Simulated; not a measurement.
Q: The radium ion Ra2+, configuration [Rn] (the NIST ground configuration). Calculated with a radial shooting solver on a logarithmic mesh with Libxc functionals: scalar-relativistic Kohn-Sham, LDA (Slater exchange, Perdew-Wang correlation), spin-polarised, spherical densities, finite nucleus; Fermi nuclear charge, rms radius 5.7211 fm. Some entries of the table are withheld. Estimate them.

orbital  occ.  eigenvalue (hartree)  <r^2> (bohr^2)
1s          2             -3823.923       0.0002967
2s          2             -703.2691        0.004458
2p          6             -593.2331        0.003898
3s          2             -174.7935             (1)
3p          6             -143.8657         0.03015
3d         10             -115.0473         0.02503
4s          2             -43.19650          0.1336
4p          6             -33.06911          0.1546
4d         10             -22.22142          0.1702
4f         14             -10.48831             (2)
5s          2              -9.36382          0.5980
5p          6              -6.32652          0.7651
5d         10              -3.00510           1.130
6s          2              -1.74609           3.102
6p          6              -1.06093           4.761

A: 
(1) 3s <r^2> (bohr^2): 0.02857
(2) 4f <r^2> (bohr^2): 0.1772

The run behind this took 0.31 s of wall time on one thread (processor not recorded).
